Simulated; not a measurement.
Consider the redistribution: `COB(S)Cl` + `F[SiH](F)Br` → `COB(S)Br` + `F[SiH](F)Cl`.

Computed with an electronic-structure code on PBE0-D4/def2-TZVP structures; ΔE is electronic, products minus reactants. CCSD(T)/CBS adds triple-zeta CCSD(T) − MP2 to the extrapolated MP2 energy (def2 sets, frozen cores). This one scheme is used for every species. DFT in def2-TZVPP. B3LYP here is the variant with VWN-RPA as its local correlation; programs differ in this. For Br outer-core shells are correlated without core-valence functions, which leaves a few kJ/mol of doubt a bond. Scalar relativity is left out up to krypton. One conformer a species, not always the lowest.

**Question.** Is it downhill or uphill in electronic energy at CCSD(T)/CBS, and by how much? (Estimate.)

**Answer.** The program gave: Nearly level: ΔE = +0.3 kJ/mol.

**Question.** What do these levels give: PBE-D4, B3LYP-D4, ωB97X-V, r2SCAN, SCS-MP2/def2-QZVPP, CCSD/CBS(def2)? (Estimate.)

**Answer.** Computed: PBE-D4 3.8, B3LYP-D4 3.4, ωB97X-V 2.9, r2SCAN 2.9, SCS-MP2/def2-QZVPP -0.4, CCSD/CBS(def2) 1.0 kJ/mol.

Largest T1 diagnostic among the species: 0.012.

In def2-TZVPP, CCSD(T) changes the Hartree–Fock value by −5.1 kJ/mol (the triples alone add −0.7 kJ/mol) and MP2 changes it by −6.4 kJ/mol.

Wall times of runs on species here (5 to 9 atoms): PBE-D4/def2-TZVPP single point (4 runs), 2.6 to 3.4 s each; PBE0-D4/def2-TZVP vibrational analysis (3 runs), 52 s to 3 min each. They ran on 2 to 4 threads of AMD EPYC 7R13 (where recorded). Some hosts were shared, and the program was a development build.
